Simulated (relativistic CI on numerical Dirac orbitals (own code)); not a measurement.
## Ds38+: sensitivity of the levels to the model

Base calculation: Dirac-Coulomb-Breit CI, orbitals from a KLI potential per configuration, a model potential for QED, unscaled Slater integrals.

Configurations in the expansion (outside the closed core [Kr] 4d10 4f14): 5s²5p⁶5d⁴, 5s²5p⁶5d³5f, 5s²5p⁵5d⁵, 5s²5p⁶5d³5g, 5s²5p⁶5d³6s, 5s5p⁶5d⁵, 5s²5p⁶5d²5f6s, 5s²5p⁶5d³6p, 5s5p⁶5d⁴5f, 5s²5p⁶5d²6s6p, 5s²5p⁶5d³6d, 5s²5p⁶5d²6s², 5s²5p⁶5d5f6s², 5s²5p⁶5d5g6s², 5s²5p⁶5d6s²6p, 5p⁶5d⁶, 5p⁵5d⁷. Double excitations out of closed p, d and f shells are left out; levels of such configurations are missing from the list, as are those of other unlisted configurations, and high levels can miss mixing partners.

Variants: (1) valence Slater integrals scaled by 0.9; (2) configuration mixing switched off; (3) Breit term removed. Shifts of the energy above 5s²5p⁶5d⁴ ³P0, in cm⁻¹, for the lowest level and the first level of each name with at least 55 % of one term (blank where a level changes its place among those of its configuration and J or its character, or is not in the variant):

| Level | Base | Δ(1) | Δ(2) | Δ(3) |
| --- | --- | --- | --- | --- |
| 5s²5p⁶5d⁴ ³P0 | 0 | 0 | 0 | 0 |
| 5s²5p⁶5d⁴ ⁵D0 | 546405 | +2700 | -40 | +8547 |
| 5s²5p⁶5d⁴ ³H5 | 572880 | -28 | +321 | +9366 |
| 5s²5p⁶5d⁴ ¹I6 | 583274 | -1063 | +337 | +9731 |
| 5s²5p⁶5d⁴ ³G5 | 865202 | -400 | +693 | +13668 |
| 5s²5p⁶5d⁴ ³H6 | 868371 | -815 | +362 | +13937 |
| 5s²5p⁶5d⁴ ³P1 | 926758 | -6491 | +2449 | +12904 |
| 5s²5p⁶5d⁴ ¹G4 | 931778 | -7164 | +1734 | +13398 |

At this charge energies of transitions that change n are usually good to better than 1 %, and those within a shell (Δn = 0) to a few per cent. Terms inside the open d or f shell come out 10 to 20 % too wide with unscaled integrals.

Ionisation energy from the two ground configurations alone: base 1369.5 eV; Breit term removed 1370.8 eV. The NIST ASD value (theoretical) is 1369 eV.

LS names give the leading component of a level, which can be under half, so a name can repeat, a term be missing and a line seem to break the LS rules.

Run times: 4 timed runs behind this took 2.9 to 3.8 s of wall time each, on one thread of Arm Neoverse N1. The hosts were shared, so the times are rough.
